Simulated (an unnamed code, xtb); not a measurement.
Relative energy of two structures of C2H6GaNS

Structure I is `C[N]1C[S][GaH]1`, a singlet and structure II is a singlet given by its coordinates. Both are isolated molecules in the gas phase, relaxed with B3LYP-D3(BJ)/def2-SVP.

I (Å):

```xyz
11

C    -1.2103   -0.4247    0.9196
C     0.9724    0.4785    0.1479
Ga    0.0245   -0.6474   -1.9123
N    -0.2503   -0.2478   -0.1367
S     1.9080    0.4731   -1.4671
H    -0.7896   -0.9828    1.7807
H    -1.5874    0.5421    1.3111
H    -2.0783   -0.9924    0.5508
H     0.7933    1.5271    0.4542
H     1.5951   -0.0067    0.9239
H    -0.7347   -1.3892   -3.0393
```

II (Å):

| atom | x (Å) | y (Å) | z (Å) |
| --- | --- | --- | --- |
| C | 0.1496 | -1.0076 | 0.9907 |
| C | -0.1022 | -1.1596 | -0.3146 |
| Ga | 0.7378 | 2.1176 | 0.7537 |
| N | -0.5471 | 2.1420 | -0.5275 |
| S | 1.2167 | 0.1883 | 1.7695 |
| H | -0.2902 | -1.7012 | 1.7166 |
| H | 0.3335 | -0.5070 | -1.0758 |
| H | -0.7636 | -1.9616 | -0.6548 |
| H | -0.9185 | 3.0004 | -0.9201 |
| H | -1.1407 | 1.3420 | -0.7203 |
| H | 1.5449 | 3.3817 | 1.1704 |

Close contacts (Å): C1–C2 1.34, C1–S5 1.78, Ga3–N4 1.81, Ga3–S5 2.23, C1–H6 1.10, C2–H7 1.09, C2–H8 1.09, Ga3–H11 1.56, N4–H9 1.01, N4–H10 1.01.

Quicker runs give these differences E(II) − E(I): GFN2-xTB +9.3 kcal/mol; HF/STO-3G +32.4 kcal/mol (at GFN2-xTB geometries); r2SCAN-D4/def2-SVP +1.4 kcal/mol (at GFN2-xTB geometries).

Estimate E(II) − E(I) at the level CCSD(T)/def2-SVP + ΔMP2/def2-TZVPP.

Calculated at CCSD(T)/def2-SVP + ΔMP2/def2-TZVPP: E(II) − E(I) = −7.5 kcal/mol, so structure II lies lower.

Level by level:

```json
{"level": "GFN2-xTB", "geometry": "GFN2-xTB", "E(II) − E(I) (kcal/mol)": "+9.3", "departure from the last row (kcal/mol)": "+16.8", "job, with rough time for the two": "optimisation"}
{"level": "HF/STO-3G", "geometry": "GFN2-xTB", "E(II) − E(I) (kcal/mol)": "+32.4", "departure from the last row (kcal/mol)": "+39.9", "job, with rough time for the two": "single point, 4.1 s"}
{"level": "r2SCAN-D4/def2-SVP", "geometry": "GFN2-xTB", "E(II) − E(I) (kcal/mol)": "+1.4", "departure from the last row (kcal/mol)": "+8.9", "job, with rough time for the two": "single point, 16 s"}
{"level": "B3LYP-D3(BJ)/def2-SVP", "geometry": "B3LYP-D3(BJ)/def2-SVP", "E(II) − E(I) (kcal/mol)": "−4.3", "departure from the last row (kcal/mol)": "+3.2", "job, with rough time for the two": "optimisation, 4.7 min"}
{"level": "HF/def2-SVP", "geometry": "B3LYP-D3(BJ)/def2-SVP", "E(II) − E(I) (kcal/mol)": "−6.9", "departure from the last row (kcal/mol)": "+0.6", "job, with rough time for the two": "part of the CCSD(T) run"}
{"level": "MP2/def2-SVP", "geometry": "B3LYP-D3(BJ)/def2-SVP", "E(II) − E(I) (kcal/mol)": "−3.6", "departure from the last row (kcal/mol)": "+3.9", "job, with rough time for the two": "part of the CCSD(T) run"}
{"level": "CCSD(T)/def2-SVP", "geometry": "B3LYP-D3(BJ)/def2-SVP", "E(II) − E(I) (kcal/mol)": "−4.3", "departure from the last row (kcal/mol)": "+3.2", "job, with rough time for the two": "single point"}
{"level": "CCSD(T)/def2-SVP + ΔMP2/def2-TZVPP", "geometry": "B3LYP-D3(BJ)/def2-SVP", "E(II) − E(I) (kcal/mol)": "−7.5", "departure from the last row (kcal/mol)": "", "job, with rough time for the two": "single point, 3.4 min"}
```

GFN2-xTB, HF/STO-3G, r2SCAN-D4/def2-SVP put the two in the other order. The largest departure from CCSD(T)/def2-SVP + ΔMP2/def2-TZVPP is that of HF/STO-3G, 39.9 kcal/mol. The last row adds to CCSD(T) the change of the MP2 difference between the two basis sets, here −3.2 kcal/mol, a large step that makes the value less sure.

With thermal terms from frequencies at re-optimised GFN2-xTB minima (ideal gas, soft modes damped towards free rotors, one conformer each, 298.15 K, 1 atm): the zero-point term adds −2.8 kcal/mol; ΔH is −9.3 and ΔG −11.6 kcal/mol.

The correlated steps freeze 17 core orbitals; the filled d shell of Ga is correlated, in a basis made for valence electrons. Programs: unnamed code, xtb 6.7.1; the last row on 2 threads of AMD EPYC (Zen 3) on a shared host.
